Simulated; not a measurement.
One start relaxed at several levels (unnamed code in def2-TZVP; the program runs unrestricted): [GaCl2]+, multiplicity 3.

```xyz
3

Ga     0.0076    -0.0227    -0.0134
Cl     1.4924     0.3737    -1.3808
Cl    -1.5001    -0.3509     1.3943
```
Charge +1, spin multiplicity 3.

Bonds are judged by distance (1.2 times the sum of covalent radii, 1.32 for bridging hydrogen, 1.5 where pieces are held stiffly; atoms across a flat four-ring of two O, N, S or halogen bridges, and doubly bridged s-block atoms, are not joined).

The multiplicity alone is fixed; the levels may sit in different spatial states.

```
level          first stationary point  lowering from it (kcal/mol)        final structure  point group  Cl–Ga bonds (Å)  lowest mode (cm⁻¹)  rough cost (core-s, shared machine)
------------  -----------------------  ---------------------------  ---------------------  -----------  ---------------  ------------------  -----------------------------------
PBE                           minimum                          0.0  same bonds, bent, 78°          C2v            2.250                 143                                   90
r2SCAN                        minimum                          0.0  same bonds, bent, 79°          C2v            2.216                 155                                  200
B3LYP (VWN5)  not tested (no Hessian)                          0.0  same bonds, bent, 78°          C2v            2.250                   -                                  100
PBE0                          minimum                          0.0             (withheld)          C2v       (withheld)          (withheld)                                  200
```

Q: Estimate the withheld PBE0 entries.

A: 
- PBE0, final structure: same bonds, bent, 76°
- PBE0, Cl–Ga bonds (Å): 2.219
- PBE0, lowest mode (cm⁻¹): 174

PBE: At this level the state lies 57.2 kcal/mol above the end found at multiplicity 1.
PBE: At the end point <S²> = 2.00.
r2SCAN: At this level the state lies 58.7 kcal/mol above the end found at multiplicity 1.
r2SCAN, B3LYP (VWN5), PBE0: At the end point <S²> = 2.01.
B3LYP (VWN5): At this level the state lies 59.2 kcal/mol above the end found at multiplicity 1.
PBE0: At this level the state lies 62.4 kcal/mol above the end found at multiplicity 1.
